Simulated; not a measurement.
Several settings on one geometry of `CCCCCCCCCCCCCCCC[Si](Cl)(Cl)Cl` (that of the charge 0 singlet, PBE-D4/def2-SVP). The program on 2 threads of AMD EPYC 7R13 on a shared host and a share (18 GiB) of an NVIDIA H100 80GB HBM3; times are rough.

```xyz
53

C    -7.326    0.690    2.122
C    -7.156    0.079    0.729
C    -5.931    0.605   -0.027
C    -5.750   -0.013   -1.417
C    -4.591    0.575   -2.239
C    -3.194    0.459   -1.608
C    -2.735   -0.980   -1.340
C    -1.331   -1.100   -0.729
C    -0.191   -0.633   -1.645
C     1.219   -0.926   -1.110
C     1.583   -0.173    0.176
C     2.993   -0.462    0.711
C     4.134    0.074   -0.165
C     5.544   -0.228    0.362
C     5.893    0.485    1.674
C     7.285    0.149    2.237
Si    8.767    0.787    1.283
Cl   10.454    0.675    2.480
Cl    8.468    2.768    0.746
Cl    9.158   -0.291   -0.445
H    -8.220    0.291    2.642
H    -6.444    0.480    2.764
H    -7.436    1.794    2.067
H    -8.069    0.272    0.122
H    -7.083   -1.029    0.812
H    -6.006    1.713   -0.124
H    -5.022    0.422    0.590
H    -6.692    0.116   -1.994
H    -5.622   -1.115   -1.312
H    -4.803    1.649   -2.437
H    -4.576    0.083   -3.237
H    -2.468    0.961   -2.282
H    -3.158    1.034   -0.655
H    -2.774   -1.559   -2.292
H    -3.459   -1.477   -0.658
H    -1.307   -0.532    0.228
H    -1.149   -2.163   -0.452
H    -0.309   -1.126   -2.636
H    -0.282    0.459   -1.840
H     1.957   -0.682   -1.905
H     1.322   -2.021   -0.929
H     0.846   -0.425    0.969
H     1.473    0.922    0.002
H     3.119   -1.563    0.838
H     3.078   -0.031    1.732
H     4.045   -0.350   -1.188
H     4.015    1.175   -0.286
H     6.287    0.049   -0.417
H     5.659   -1.328    0.502
H     5.813    1.585    1.528
H     5.141    0.229    2.451
H     7.412    0.577    3.256
H     7.425   -0.950    2.344
```

Totals from different functionals, basis sets or treatments of relativity can't be compared as stabilities.

LC-ωPBE has ω = 0.4 bohr⁻¹.

Task: Give the basis size and estimate the energy, ⟨S²⟩ and time of these runs.

| run | method | charge | state | further keys |
| --- | --- | --- | --- | --- |
| 1 | RKS LDA (SPW92)/def2-SVPD | 0 | singlet | fitting: {mean_field: def2-universal-jkfit}; scf: {omitted_lower_state_checks: [starts]} |
| 2 | RKS LDA (SPW92)/def2-TZVP | 0 | singlet | fitting: {mean_field: def2-universal-jkfit} |
| 3 | RKS LC-ωPBE/STO-3G | 0 | singlet | scf: {omitted_lower_state_checks: [starts]}; forces asked |

Result: 
```csv
run,functions,energy (Eh),⟨S²⟩,wall time
1,689,-2287.3707,–,4.6 s
2,842,-2288.5579,–,4.7 s
3,149,-2273.2023,–,6.5 s
```
